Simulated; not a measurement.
Values are calculated unless marked as measured or tabulated.
Species: Pa XXXIV. Configuration: [Kr] 4d10 4f12.

Level of theory: Dirac Kohn-Sham, exchange-only PBE, spin-unpolarised, spherical densities, finite nucleus; open shells fill j = l - 1/2 first; Fermi nuclear charge, rms radius 5.6995 fm (a radial shooting solver on a logarithmic mesh with Libxc functionals).

Energy parts (hartree):
| part | energy |
|---|---|
| total | -26747.5944 |
| kinetic | 32612.0396 |
| electron-nucleus | -66580.2206 |
| Hartree | 7644.6758 |
| exchange | -424.0892 |

Orbitals (lengths in bohr, moments of r in powers of bohr; <r^-3> diverges for s and p1/2):
orbital  occ.  eigenvalue (hartree)  <r^-3>  <1/r>
1s1/2       2             -4178.471       -  120.1
2s1/2       2             -808.6039       -  30.32
2p1/2       2             -781.6917       -  30.29
2p3/2       4             -648.3379   33990  22.51
3s1/2       2             -231.3495       -  11.07
3p1/2       2             -218.9787       -  10.98
3p3/2       4             -188.2067    8434  8.929
3d3/2       4             -168.3218    1501  8.832
3d5/2       6             -162.0225    1162  8.412
4s1/2       2             -84.93636       -  4.824
4p1/2       2             -79.33063       -  4.725
4p3/2       4             -70.98926    2329  4.028
4d3/2       4             -61.97267   393.9  3.868
4d5/2       6             -60.38433   298.7  3.725
4f5/2       6             -48.65087   76.07  3.497
4f7/2       6             -48.21610   71.55  3.445
5s1/2       0             -42.21691       -  2.427
5p1/2       0             -39.77050       -  2.357
5p3/2       0             -36.97241   807.4  2.114

The highest occupied level is 4f7/2 at -1312.0 eV. For comparison, the ionisation energy in NIST's Atomic Spectra Database is 1300 eV (theoretical). In exact Kohn-Sham theory the highest level is minus the ionisation energy, but local and semilocal functionals leave it too shallow, through self-interaction and a potential that decays too fast; potentials with the right tail come closer.

Beside tabulated values, note that spin-unpolarised runs miss the spin-polarisation part of the exchange energy of open shells.

Run time: the run behind this needed 0.13 s of wall time on one thread (processor not recorded).
